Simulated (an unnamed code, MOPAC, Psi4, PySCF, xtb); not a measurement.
Pair of molecules: HF (SMILES F) (first 2 atoms) with C3H6O (SMILES CC(C)=O); geometry from B3LYP-D3(BJ)/def2-TZVP, rigid monomers moved along the line of their centres of mass till H2···O6 is 2.27 Å.
(charge 0, multiplicity 1):
```tsv
atom	x (Å)	y (Å)	z (Å)
F	0.5477	-0.2664	0.3699
H	-0.0277	-0.2993	1.1296
C	1.1962	0.0492	4.1960
C	-0.2880	-0.1937	4.2233
C	-0.9522	-0.2649	5.5706
O	-0.9422	-0.3265	3.2034
H	1.3875	1.0789	4.5123
H	1.7027	-0.6003	4.9126
H	1.5982	-0.0973	3.1966
H	-2.0335	-0.2822	5.4609
H	-0.6246	-1.1747	6.0816
H	-0.6459	0.5764	6.1957
```

Counterpoise-corrected where a basis set is named; no monomer relaxation. Rows marked so take none.

Cores are frozen in the correlated methods. Rows in 6-31G* carry no dispersion term and start afresh at each structure (6-31G* with six Cartesian d functions). MP2/6-31G* freezes PySCF's default core. The state that PM7 reach isn't checked; PM7 holds dispersion and hydrogen-bond terms.

Run with the unnamed code (Gaussian basis) for Hartree–Fock, density functionals and correlated methods; MOPAC for PM7 (differences of heats of formation); Psi4 for SAPT; PySCF for 6-31G* rows; xtb for the GFN methods. Each number belongs to the level named beside it.

| level | interaction energy (kcal/mol) |
|---|---|
| PM7 | -4.12 |
| GFN2-xTB | -6.99 |
| HF/6-31G* | -7.04 |
| BP86/6-31G* (no counterpoise) | -8.37 |
| PBE0/def2-TZVPPD | -7.34 |
| MP2/6-31G* | -6.64 |
| CCSD/aug-cc-pVDZ | -7.01 |
| CCSD(T)/aug-cc-pVDZ | -7.09 |
| SAPT0/jun-cc-pV(D+d)Z | … |

Question: What belongs in the gaps?

Answer: 
- SAPT0/jun-cc-pV(D+d)Z, interaction energy (kcal/mol): -8.07

The unnamed code is an electronic-structure program.
